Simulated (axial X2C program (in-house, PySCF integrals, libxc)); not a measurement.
# RaPd⁺: from the spin-free to the two-component result

All values were computed with an in-house relativistic program for diatomic molecules. Spin-free means the one-electron spin-free X2C Hamiltonian; two-component (2c) means X2C with spin–orbit coupling and atomic mean-field two-electron Coulomb and Gaunt terms, so the difference of the two also holds small scalar two-electron terms. Basis: Ra dyall-v2z [13s15p10d5f], Pd dyall-v2z [10s10p7d2f] (cores contracted in-house); Gaussian nuclei, density fitting, unrestricted open shells. Masses: Ra 226.025 u, Pd 105.903 u.

Spin-free state: M_S = 1/2, Λ = 0 (beyond evenly filled blocks: σα); fragments Ra+ + Pd.

```tsv
level	Re (Å)	ωe (cm⁻¹)	De (eV)	μ (D)
PBE0	2.747	138.5	1.646	-5.37
MP2	2.775	137.5	1.292	n/a
TPSS	2.741	142.6	2.102	-5.32
B3LYP	2.792	130.5	1.516	-5.49
```

Correlated methods: 19 electrons correlated (number of frozen shells: Ra 5 s, 4 p, 3 d, 1 f; Pd 4 s, 3 p, 1 d), 213 virtual spin orbitals or spinors in MP2.

Dipoles are positive if Pd is the positive end and refer to the centre of mass.

Two-component determinant lowest at the distance of the search:

Ω = 1/2 (⟨Sz⟩ = 0.50, ⟨Lz⟩ = 0.00 at HF); fragments Ra+ + Pd.

```csv
level,Re (Å),ωe (cm⁻¹),De (eV),μ (D)
PBE0,2.746,139.4,1.669,-5.32
MP2,2.774,138.5,1.310,n/a
TPSS,2.739,143.7,2.126,-5.27
B3LYP,2.790,131.4,1.540,-5.46
```

(1) From the two tables, how do the constants change at the MP2 level (2c against spin-free)?

The state is one determinant whose occupation by symmetry is held fixed; it was picked as the lowest of a PBE0 search that is not exhaustive. Dissociation energies refer to the lowest single-determinant-based atoms at the same level and basis. Density functionals use the spin component along the axis (collinear). Under one Hamiltonian the search converged a single determinant, so lower ones may well exist.

## Answers

(1) At the MP2 level Re is unchanged within 0.001 Å and ωe goes up by 1.0 cm⁻¹; De changes by 0.018 eV.

Cost: 8 timed runs behind this (inputs of 2 atoms) took 17 to 32 s of wall time each (median 18 s), on one thread of Arm Neoverse N1. The hosts were shared, so the times are rough.
